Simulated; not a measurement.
Two members of one family (Series CuX(IH)), computed with an electronic-structure code in the gas phase. The two geometries come from different levels. Binding counts from free atoms in the multiplicity of their measured ground term, without zero-point energy. Names give formal oxidation states. A dash marks a value that wasn't run or was left out as unsound. The structures are stationary points that may keep the symmetry of their start. Remarks come from the PBE and PBE0 runs and from stability tests at other levels; not every state was tested. HOMO above LUMO (over both spins in singlets and doublets, within one spin in higher multiplets; at PBE or PBE0), or a gap under 0.15 eV within one spin, warns that the state may not be the lowest or that an electron is smeared out.

First: Cu(IH)(SeMe) (singlet, charge 0, PBE0-D4/def2-SVP geometry).

```xyz
15

Cu   -0.117    0.480    1.186
C    -0.576    0.384   -0.664
N    -0.025    1.047   -1.706
C    -0.604    0.720   -2.912
C    -1.569   -0.192   -2.626
N    -1.524   -0.371   -1.261
H     0.731    1.708   -1.583
H    -0.293    1.153   -3.859
H    -2.267   -0.714   -3.273
H    -2.124   -0.994   -0.737
Se    0.398    0.624    3.391
C     1.789   -0.762    3.482
H     1.393   -1.750    3.209
H     2.148   -0.809    4.521
H     2.641   -0.522    2.832
```

| level | HOMO (eV) | LUMO (eV) | gap (eV) | vertical IE (eV) | binding per atom (eV) |
| --- | --- | --- | --- | --- | --- |
| PBE-D4/def2-SVP | -3.23 | -1.28 | 1.94 | – | 4.33 |
| PBE-D4/def2-TZVP | -3.58 | -1.53 | 2.05 | 6.46 | 4.25 |
| r2SCAN-D4/def2-TZVP | -3.78 | -1.37 | 2.40 | 6.48 | 4.11 |
| PBE0-D4/def2-SVP | -4.28 | -0.37 | 3.91 | – | 4.19 |
| PBE0-D4/def2-TZVP | -4.58 | -0.60 | 3.98 | 6.51 | 4.12 |

Metal–donor distances: 1 × C 1.91 Å, 1 × Se 2.27 Å.

Second: Cu(IH)Ph (singlet, charge 0, PBE-D4/def2-SVP geometry).

```
atom   x (Å)   y (Å)   z (Å)
 Cu1   0.316   0.244  -0.189
  C2   1.661   1.325  -0.985
  N3   2.952   1.000  -1.304
  C4   3.651   2.052  -1.875
  C5   2.772   3.103  -1.928
  N6   1.586   2.632  -1.385
  H7   3.331   0.071  -1.126
  H8   4.695   1.976  -2.193
  H9   2.898   4.123  -2.300
 H10   0.731   3.178  -1.281
 C11  -1.038  -0.838   0.613
 C12  -1.241  -0.873   2.018
 C13  -2.237  -1.665   2.618
 C14  -3.077  -2.460   1.823
 C15  -2.907  -2.453   0.429
 C16  -1.907  -1.656  -0.154
 H17  -0.602  -0.262   2.679
 H18  -2.359  -1.660   3.714
 H19  -3.860  -3.083   2.287
 H20  -3.560  -3.074  -0.207
 H21  -1.806  -1.679  -1.254
```

Task: Estimate how these quantities change from the first to the second (second minus first).

Result: 
```tsv
level	Δ HOMO (eV)	Δ LUMO (eV)	Δ gap (eV)	Δ vertical IE (eV)	Δ binding per atom (eV)
PBE-D4/def2-SVP	-0.98	-0.04	0.94	–	0.71
PBE-D4/def2-TZVP	-0.84	0.01	0.86	0.60	0.69
r2SCAN-D4/def2-TZVP	-0.74	0.01	0.75	–	0.66
PBE0-D4/def2-SVP	-1.05	-0.02	1.03	–	0.70
PBE0-D4/def2-TZVP	-0.94	0.03	0.97	0.60	0.68
```

Metal–donor distances: 2 × C 1.90 to 1.91 Å. Remarks: restricted SCF unstable in HF, gap within one spin near zero at PBE or PBE0 (+1 doublet).

Wall time of the runs: PBE-D4/def2-SVP single point (3 runs, 15 to 21 atoms), 3.6 to 13 s each; PBE0-D4/def2-SVP single point (3 runs, 15 to 21 atoms), 5.5 to 26 s each; PBE-D4/def2-TZVP single point (6 runs, 15 to 21 atoms), 7 to 54 s each; PBE-D4/def2-SVP relaxation (21 atoms), 20 s; r2SCAN-D4/def2-TZVP single point (4 runs, 15 to 21 atoms), 14 to 50 s each; PBE0-D4/def2-SVP relaxation (15 atoms), 34 s; PBE0-D4/def2-TZVP single point (6 runs, 15 to 21 atoms), 23 s to 2.4 min each. They ran on 4 threads of Arm Neoverse V1 or Intel Xeon 6975P-C. Launch command of the longest: `dft run in.yaml --threads 4 --pin off --events-out ev --progress --plain --max-ram 6963MiB`. This isn't a like-for-like benchmark. The hosts were shared, and the program was a development build.
